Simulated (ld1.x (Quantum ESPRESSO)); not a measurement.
## Building the RRKJ potential for Rn (PBEsol, fully relativistic).

* Element: radon
* Generator: ld1.x (Quantum ESPRESSO) 7.5
* Type: norm-conserving RRKJ (Kleinman–Bylander form)
* Functional: PBEsol
* Relativity: fully relativistic
* Frozen core: [Xe] 4f14
* Valence charge: 18
* Reference configuration: 5d10 6s2 6p5 (charge +1)
* Partial waves: 6s (bound): rc 1.55 bohr; 6p (bound): rc 1.85 bohr; 5d (bound): rc 1.45 bohr
* Local potential: all-electron potential smoothed inside 1.55 bohr (lloc = -1)
* Core correction: none

Open shells are filled in proportion to 2j + 1 (rel_dist='average').

Q: Does this generation succeed?

A: No. ld1.x (Quantum ESPRESSO) 7.5 stopped with "compute_phi: phi has nodes before r_c": the RRKJ expansion in Bessel functions gave a pseudo-wave with a node inside its radius. Before that it printed "This function has    1 nodes for 0 < r <    1.562".

Time and hardware: the calculation behind this lasted 0.17 s of wall time on one thread (processor not recorded).
